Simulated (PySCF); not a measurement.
Mean harmonic wavenumber (cm⁻¹) of eight silicon and germanium compounds: PBE-D3(BJ) beside ωB97X-D3(BJ), computed with PySCF for isolated molecules in the bases named; differences from unrounded values. The eight are the first of their class met in an unordered collection, after screening for sound electronic states; none was chosen by its value. Each level has its own optimised geometry.

```tsv
molecule	basis	ωB97X-D3(BJ)	PBE-D3(BJ)	difference
C2H7FOSi2, SMILES C=C[Si@H](F)[SiH2]O	def2-SVP	1154	1103	-50
C₂H₈O₂Si, SMILES CO[SiH2]OC	def2-SVP	1372	1316	-56
C3H10OSi2, SMILES C=C[SiH2]CO[SiH3]	def2-SVP	1235	1180	-55
C₂H₆ClFSi, SMILES C[Si](C)(F)Cl	def2-SVP	1287	1240	-46
C₃H₆F₂Si, SMILES FC[SiH2]/C=C\F	def2-SVP	1220	1165	-55
C2H6OSi2, SMILES C#C[SiH2][SiH2]O	def2-SVP	1120	1067	-53
Si(F)(Me)(OH)(NH2) (CH₆FNOSi), SMILES C[Si](N)(O)F	def2-SVP	1312	1267	-45
C3H4ClFSi, SMILES FC1=C(Cl)C[SiH2]1	def2-SVP	1108	1054	-54
```

PBE-D3(BJ) lies below ωB97X-D3(BJ) in 8 and above it in 0 of the eight; the mean signed difference is -52 and the largest -56 cm⁻¹.
